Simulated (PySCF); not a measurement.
C4H5Si, charge +1, singlet, at a GFN2-xTB geometry (a state made from the parent by changing its charge). Base run: PBE/STO-3G in PySCF.

Input for PySCF:
```python
from pyscf import gto, scf, dft

mol = gto.M(
    atom='''
C    -0.587223   -1.342331   -0.016655
C     0.724839   -1.115559   -0.214029
Si    1.004106    0.745844   -0.102624
C    -0.829713    1.037659    0.224748
C    -1.438904   -0.162664    0.223734
H    -1.031313   -2.325599   -0.026554
H     1.442158   -1.897727   -0.398608
H     2.163140    1.606766   -0.221082
H    -1.348344    1.967412    0.389020
H    -2.497121   -0.295300    0.387175
''',
    basis='sto-3g',
    charge=1,
    spin=0,
    verbose=4,
)

mf = dft.RKS(mol)
mf.xc = 'pbe'
mf.kernel()
mo_i, mo_e, stable_i, stable_e = mf.stability(internal=True, external=True, return_status=True, nroots=6, tol=1e-6)
print('internally stable:', stable_i, ' externally stable:', stable_e)
if not stable_e:
    umf = mf.to_uhf() if not hasattr(mf, 'xc') else mf.to_uks()
    umf.scf_summary = {}
    umf.kernel(umf.make_rdm1(mo_e, umf.mo_occ))
mf.analyze()
```

The bond that is stretched is that between atoms 6 and 1. A test that says stable can miss a lower solution.

Each row names what was changed in the base input (with any setting that the change needs).

```
change       ΔE vs base (mEh)  <S^2>  HOMO-LUMO gap (eV)   stability test says        outcome
-----------  ----------------  -----  ------------------  --------------------  -------------
base                    0.000  0.000                1.13                stable      converged
bond × 1.25            27.021  0.000                1.13                stable      converged
bond × 1.5             85.006  0.000                1.12                stable      converged
bond × 1.8              152.8  0.000                1.12                stable      converged
bond × 2.2              219.7  0.000                0.84  external instability      converged
bond × 3.0                  -      -                   -                     -  not converged
```

Where a bond breaks into two radicals, a solution with restricted orbitals usually stops being the lowest and lies too high; an unrestricted one lies lower at the price of spin contamination, which <S^2> shows.
